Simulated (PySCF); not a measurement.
## Ce(IV) with different ligands

Computed with PySCF 2.14.0, r2SCAN, def2-SVP on the ligands, density fitting, scalar-relativistic core potentials, no spin-orbit coupling, vacuum. The metal has lcecp-2-SVP with ECP46. Each complex is relaxed within the symmetry of a template of the same shape. Distances are means of the shortest metal–ligand contacts, charges and spins Mulliken's; removal energies are rigid, with the ligand's formal charge and no counterpoise, so too large; for an anion taken off a cation in vacuum most of it is the attraction of opposite charges, and multiply charged cations can part far more cheaply with an electron moved from ligand to metal. lcecp potentials hold a fixed number of 4f electrons in the core, out of states, spins and gaps. Ligands: NC cyanide bound by N.

Q: Order these by the energy to remove one first-named ligand, lowest first.
A. Ce(NH2)4
B. Ce(CN)4
C. Ce(NC)4

A: C (9.51), B (9.55), A (10.75).

Q: What else do they give?

A: 
```tsv
complex	point group	M–first ligand (Å)	charge on M (e)	removal of one first-named ligand (eV)	unstable modes (below −25 cm⁻¹)
Ce(CN)4	Td	2.346	1.80	9.55	not given
Ce(NC)4	Td	2.211	1.74	9.51	not given
Ce(NH2)4	S4	2.212	1.14	10.75	not given
```

Moved off a saddle point of the template and relaxed again: Ce(NH2)4. One start shape was tried for each, so a minimum needn't be the lowest isomer.

Time and hardware: 9 timed runs behind this (inputs of 9 to 13 atoms) needed 3 s to 4 min of wall time each (median 37 s), on 2 to 4 threads of AMD EPYC (Zen 3) or Arm Neoverse V1. The hosts were shared with other jobs, which can slow a run.
